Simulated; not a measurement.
Total energies of Ru(C6H6)Cl2(py) (C11H11Cl2NRu) from the program at PBE-D4/def2-TZVP, gas phase (1 Eh = 27.2114 eV = 2625.5 kJ/mol). The reference geometry is relaxed at PBE-D4/def2-SVP.

```csv
state,geometry,energy (Eh)
charge 0 singlet,reference,-1495.26409
charge 1 doublet,reference,-1494.99868
charge 1 doublet,relaxed at PBE-D4/def2-SVP,-1495.00826
charge 0 triplet,relaxed at PBE-D4/def2-SVP,-1495.21129
free Ru atom (quintet),–,-94.81719
free C atom (triplet),–,-37.79597
free H atom (doublet),–,-0.49962
free Cl atom (doublet),–,-459.95840
free N atom (quartet),–,-54.53214
```

In the def2 sets Ru takes a core potential; there is no spin–orbit coupling. Single mean-field runs in def2-TZVP are fitted with def2-universal-jkfit.

**Question.** Work out the vertical ionisation energy to the doublet.

**Answer.** E(charge 1 doublet) − E(charge 0 singlet) = -1494.99868 − (-1495.26409) = 0.26541 Eh = 7.22 eV. For comparison, −ε of the highest occupied level is 4.87 eV at this level, 2.35 eV less.

**Question.** How much does the charge 1 doublet relax, and what is the adiabatic ionisation energy?

**Answer.** Relaxation: -1494.99868 − (-1495.00826) = 0.00958 Eh = 0.26 eV. Adiabatic ionisation energy: 0.25583 Eh = 6.96 eV, without zero-point energy. 

**Question.** Which of the charge 0 states is lowest, and how far above it are the others?

**Answer.** The singlet. triplet: -1495.21129 − (-1495.26409) = 0.05280 Eh = 138.6 kJ/mol. A quintet, which d6 allows, wasn't run and may lie lower.

**Question.** What is the binding energy per atom against free atoms?

**Answer.** Atoms: 1 × (-94.81719) + 11 × (-37.79597) + 11 × (-0.49962) + 2 × (-459.95840) + 1 × (-54.53214) = -1490.51762 Eh. Binding: -1490.51762 − (-1495.26409) = 4.74647 Eh = 129.16 eV, or 4.97 eV for each of 26 atoms (no zero-point energy, no counterpoise term).

Cost: 4 timed runs behind this (PBE-D4/def2-TZVP single point; inputs of 26 atoms) needed 3.3 to 12 s of wall time each, on one NVIDIA H100 GPU, with 2 threads of AMD EPYC 7R13. Launch command: `dft run in.yaml --threads 2 --pin off --events-out ev --progress --plain --max-ram 32768MiB --backend cuda --devices 0, --max-vram 18GiB`. The hosts and some GPUs were shared, and the program was a development build.
